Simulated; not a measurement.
Hs2+, 106 electrons, occupied as [Rn] 5f14 6d5 6f1 (not the ground configuration). Method: scalar-relativistic Kohn-Sham, BLYP, spin-polarised, spherical densities, point nucleus; open shells are filled with parallel spins first (spin-orbit coupling, left out, can overturn this in heavy ions); computed with a radial shooting solver on a logarithmic mesh with Libxc functionals.

Normalised radial functions P(r) = r R(r), r in bohr:

r         6p down    6f up
0.001482   0.0090   0.0000
0.002454   0.0191   0.0000
0.00403    0.0393   0.0000
0.006617   0.0770   0.0000
0.01095    0.1386   0.0001
0.01799    0.2044   0.0003
0.02954    0.1955   0.0017
0.04889   -0.0145   0.0078
0.08029   -0.2849   0.0261
0.1319    -0.0298   0.0580
0.2183     0.4007   0.0593
0.3584    -0.3253  -0.0302
0.5886    -0.2848  -0.1113
0.9743     0.9529  -0.0283
1.6        0.7675   0.1637
2.627      0.1523   0.3705
4.349      0.0056   0.4680
7.141      0.0000   0.2918
11.73      0.0000   0.0503

6p down: eigenvalue -68.689 eV, 4 radial nodes at r = 0.0478, 0.135, 0.304, 0.658 bohr, <r> = 1.28 bohr, 90 % of the charge inside 1.83 bohr. 6f up: eigenvalue -6.519 eV, 2 radial nodes at r = 0.315, 1.06 bohr, <r> = 4.91 bohr, 90 % of the charge inside 7.44 bohr.

Cost: the calculation behind this took 0.46 s on one thread of Intel Xeon Platinum 8375C. The host was shared with other jobs, which can slow a run.
